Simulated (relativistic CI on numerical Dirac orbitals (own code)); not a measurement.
**Calculated levels, No LXXXIV**

Method of calculation: Dirac-Coulomb-Breit CI, orbitals from a KLI potential per configuration, a model potential for QED, unscaled Slater integrals (own radial code, finite nucleus).

Configurations in the expansion (outside the closed core [Ne]): 3s2.3p6.3d, 3s2.3p5.3d2, 3s.3p6.3d2, 3s2.3p6.4s, 3s2.3p6.4p, 3s2.3p6.4d, 3s2.3p5.3d.4s, 3s2.3p6.4f, 3s2.3p5.3d.4p, 3s2.3p5.3d.4d, 3s2.3p5.3d.4f, 3s.3p6.3d.4s, 3s2.3p6.5s, 3s2.3p6.5p, 3s.3p6.3d.4p, 3s2.3p6.5d, 3p6.3d2.4p, 3s2.3p6.5f, 3s2.3p6.5g, 3s.3p6.3d.4d, 3p6.3d3, 3p5.3d4, 3p5.3d3.4s, 3p6.3d2.4s, 3p5.3d2.4s2, 3p6.3d2.4d, 3p5.3d3.4d, 3p5.3d2.4s.4d. Double excitations out of closed p, d and f shells are left out; levels of such configurations are missing from the list, as are those of other unlisted configurations, and high levels can miss mixing partners. These lack a partner that the ground configuration has and come out too high: 3s2.3p5.3d.4p, 3s2.3p5.3d.4f.

The lowest level is 3s2.3p6.3d 2D_3/2, with 100 % of that term; Hund's rules for 3s2.3p6.3d give 2D with J = 3/2, in agreement.

```tsv
No.	Configuration	Term	J	E (eV)	%	Next component (%)	Lifetime (s)
1	3s2.3p6.3d	2D	3/2	0.00	100		
2	3s2.3p6.3d	2D	5/2	341.93	100		4.55e-09
3	3p5.3d2(3F)	4D°	3/2	389.85	33	27 4F°	1.32e-10
4	3p5.3d2(3F)	4D°	1/2	397.62	75	23 2P°	1.90e-11
5	3p5.3d2(3F)	4F°	5/2	400.34	31	24 2D°	3.73e-11
6	3p5.3d2(3F)	2G°	7/2	401.40	36	28 2F°	4.27e-05
7	3p5.3d2(1S)	2P°	3/2	441.10	37	18 4P°	7.87e-11
8	3p5.3d2(3F)	4D°	5/2	721.76	48	23 2F°	1.10e-09
9	3p5.3d2(3F)	4G°	9/2	726.21	69	21 2G°	3.23e-09
10	3p5.3d2(3F)	4F°	7/2	732.94	49	24 4D°	3.68e-11
11	3p5.3d2(3F)	4D°	3/2	740.29	49	32 2D°	9.89e-12
12	3p5.3d2(1G)	2H°	11/2	741.61	77	23 4G°	8.66e-06
13	3p5.3d2(3P)	4P°	5/2	742.04	40	29 2F°	2.90e-11
14	3p5.3d2(3F)	2G°	7/2	745.11	42	30 2F°	1.83e-10
15	3p5.3d2(3P)	2S°	1/2	757.06	37	28 4P°	2.01e-10
16	3p5.3d2(1G)	2F°	7/2	762.79	35	35 2G°	7.63e-11
17	3p5.3d2(3P)	4D°	5/2	765.85	51	38 2D°	6.81e-11
18	3p5.3d2(1G)	2G°	9/2	769.19	65	21 2H°	1.40e-07
19	3p5.3d2(3P)	4S°	3/2	772.38	39	29 2D°	7.22e-11
20	3p5.3d2(3F)	2D°	3/2	800.20	48	23 4F°	2.06e-13
21	3p5.3d2(1G)	2F°	5/2	807.60	80	12 2D°	1.83e-13
22	3p5.3d2(3P)	2P°	1/2	816.16	74	21 4D°	1.73e-13
23	3p5.3d2(3F)	4G°	11/2	1066.07	77	23 2H°	2.43e-09
24	3p5.3d2(1D)	2D°	5/2	1080.28	53	19 2F°	1.04e-10
25	3p5.3d2(3F)	4F°	9/2	1082.67	52	41 2G°	2.28e-09
26	3p5.3d2(1D)	2F°	7/2	1089.00	51	41 4D°	1.70e-12
27	3p5.3d2(1D)	2P°	1/2	1100.93	60	26 2S°	2.04e-10
28	3p5.3d2(3F)	2F°	7/2	1121.54	48	32 4D°	5.58e-13
29	3p5.3d2(1S)	2P°	3/2	1136.80	50	27 2D°	5.19e-12
30	3p5.3d2(3F)	2D°	5/2	1152.14	59	15 2F°	1.55e-13
31	3p5.3d2(1S)	2P°	3/2	1154.63	62	13 2D°	2.01e-13
32	3p5.3d2(3F)	4G°	5/2	2119.44	49	39 2F°	7.13e-14
33	3p5.3d2(1S)	2P°	1/2	2187.72	53	34 4D°	2.19e-14
34	3p5.3d2(3F)	2D°	3/2	2191.96	48	28 4F°	1.09e-14
35	3p5.3d2(3F)	4G°	7/2	2450.55	50	22 2G°	4.37e-12
36	3s2.3p5.3d2	2D°	5/2	2454.29	25	23 4F°	4.63e-13
37	3p5.3d2(3P)	4D°	3/2	2463.76	40	26 2D°	1.27e-12
38	3p5.3d2(3P)	4P°	1/2	2469.00	49	28 4D°	2.09e-11
39	3p5.3d2(1G)	2H°	9/2	2470.91	56	31 2G°	2.09e-11
40	3s.3d2(3F)	4F	3/2	2494.92	72	25 2D	1.04e-14
41	3s.3d2(3F)	4F	5/2	2510.30	35	33 2F	1.02e-14
42	3p5.3d2(3F)	2D°	5/2	2513.90	33	26 4D°	1.70e-14
43	3p5.3d2(1G)	2F°	7/2	2519.90	53	29 2G°	1.80e-14
44	3p5.3d2(3P)	2P°	3/2	2529.71	39	22 4D°	1.67e-14
45	3s.3d2(3P)	4P	1/2	2543.32	47	36 2S	1.02e-14
46	3p5.3d2(3F)	4D°	7/2	2795.47	41	28 2F°	9.28e-12
47	3p5.3d2(3F)	2G°	9/2	2806.37	41	23 4G°	2.04e-11
48	3p5.3d2(1D)	2P°	3/2	2812.97	30	28 2D°	1.77e-11
49	3p5.3d2(1D)	2F°	5/2	2819.14	39	31 2D°	1.93e-11
50	3s.3d2(3F)	4F	7/2	2831.35	84	11 2F	1.03e-14
51	3s.3d2(3F)	4F	5/2	2836.55	56	24 4P	1.04e-14
52	3s.3d2(3P)	4P	3/2	2847.59	83	9 2D	1.04e-14
53	3p5.3d2(1S)	2P°	1/2	2854.06	72	20 4D°	9.05e-12
54	3s.3d2(1G)	2G	9/2	2855.73	75	25 4F	1.02e-14
55	3s.3d2(3F)	2F	5/2	2861.80	56	28 4P	1.02e-14
56	3s.3d2(1G)	2G	7/2	2869.64	75	25 2F	1.04e-14
57	3s.3d2(3P)	2P	3/2	2874.66	54	22 2D	1.03e-14
58	3s.3d2(3P)	2P	1/2	2883.61	68	31 4P	1.03e-14
59	3s.3d2(3F)	4F	9/2	3173.41	75	25 2G	1.03e-14
60	3s.3d2(1D)	2D	5/2	3195.37	50	43 4P	1.03e-14
61	3s.3d2(3F)	2F	7/2	3206.25	64	21 2G	1.04e-14
62	3s.3d2(1D)	2D	3/2	3214.58	45	43 2P	1.04e-14
63	3s.3d2(1S)	2S	1/2	3240.42	63	22 4P	1.03e-14
64	3s2.3p6.4s	2S	1/2	4375.26	100		1.73e-12
65	3s2.3p6.4p	2P°	1/2	4520.75	100		1.11e-14
66	3s2.3p5.3d.4s	4P°	1/2	4744.57	79	20 2P°	2.71e-14
67	3s2.3p5.3d.4s	4P°	3/2	4762.50	51	30 4D°	8.59e-14
68	3s2.3p5.3d.4s	2F°	7/2	4764.22	52	41 4F°	2.00e-12
69	3s2.3p5.3d.4s	2P°	1/2	4766.47	56	36 4D°	7.68e-15
70	3s2.3p5.3d.4s	2F°	5/2	4766.98	39	39 4F°	1.30e-14
```

Energies count from the lowest computed level; ° marks odd parity; lifetimes are radiative, by E1, M1, E2, M2, E3 decay to levels of this space only. Percentages are summed over parent terms; the parents shown are those of the largest component, closed shells are left out there.

The mean weight of the leading LS term, summed over parents, in these 70 levels is 56 %, and that of the leading jj configuration (from the same eigenvectors) 100 %, so jj coupling describes them better and the LS labels are nominal.

At this charge energies of transitions that change n are usually good to better than 1 %, and those within a shell (Δn = 0) to a few per cent.

LS names give the leading component of a level, which can be under half, so a name can repeat, a term be missing and a line seem to break the LS rules.

The calculation behind this took 4.9 s of wall time on one thread of Arm Neoverse N1. The host was shared with other jobs, which can slow a run.
